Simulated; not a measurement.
Reactions of `CC(O)(Cl)CF`.

Computed with an electronic-structure code on PBE0-D4/def2-TZVP structures; ΔE is electronic, products minus reactants. CCSD(T)/CBS adds triple-zeta CCSD(T) − MP2 to the extrapolated MP2 energy (def2 sets, frozen cores). This one scheme is used for every species. DFT in def2-TZVPP. Triplets are unrestricted, without spin–orbit coupling. Elements past krypton have def2 core potentials. For I outer-core shells are correlated without core-valence functions, which leaves a few kJ/mol of doubt a bond. Each species was taken in one conformer, which may not be the lowest.

```json
{"reaction": "`CC(O)(Cl)CF` → `FCOCCCl`", "CCSD(T)/CBS(def2) (kJ/mol)": "?"}
{"reaction": "`CC(O)(Cl)CF` + H₂ → `CC(O)CF` + HCl", "CCSD(T)/CBS(def2) (kJ/mol)": "-60"}
{"reaction": "`CC(O)(Cl)CF` → `COC(F)CCl`", "CCSD(T)/CBS(def2) (kJ/mol)": "?"}
{"reaction": "`CC(O)(Cl)CF` + HI → `CC(O)(Cl)I` + fluoromethane", "CCSD(T)/CBS(def2) (kJ/mol)": "32"}
{"reaction": "`CC(O)(Cl)CF` → `COC(C)(F)Cl`", "CCSD(T)/CBS(def2) (kJ/mol)": "33"}
{"reaction": "`CC(O)(Cl)CF` + `BN(C)C` → `BN(C)CC` + `OC(Cl)CF`", "CCSD(T)/CBS(def2) (kJ/mol)": "23"}
{"reaction": "`CC(O)(Cl)CF` → `[CH2]` (triplet) + `OC(Cl)CF`", "CCSD(T)/CBS(def2) (kJ/mol)": "459"}
{"reaction": "`CC(O)(Cl)CF` + H₂ → `CC(Cl)CF` + H₂O", "CCSD(T)/CBS(def2) (kJ/mol)": "-80"}
```

(1) Fill in the missing values. (An estimate is asked.)

Largest T1 diagnostic: 0.012, for `BN(C)C`.

## Answers

(1) Computed: `CC(O)(Cl)CF` → `FCOCCCl`: +47.9 kJ/mol; `CC(O)(Cl)CF` → `COC(F)CCl`: +40.6 kJ/mol.

Wall-clock times of runs on species here (2 to 15 atoms): PBE0-D4/def2-TZVPP single point (16 runs), 0.05 to 17 s each; PBE0-D4/def2-TZVP relaxation (16 runs), 0.15 to 70 s each; CCSD(T)/def2-TZVPP single point (16 runs), 0.1 s to 14 min each; PBE0-D4/def2-TZVP vibrational analysis (15 runs), 0.15 s to 17 min each. They ran on 2 to 4 threads of various AMD EPYC, Arm Neoverse and Intel Xeon processors (where recorded). Some hosts were shared, so the times are rough. The program was a development build.
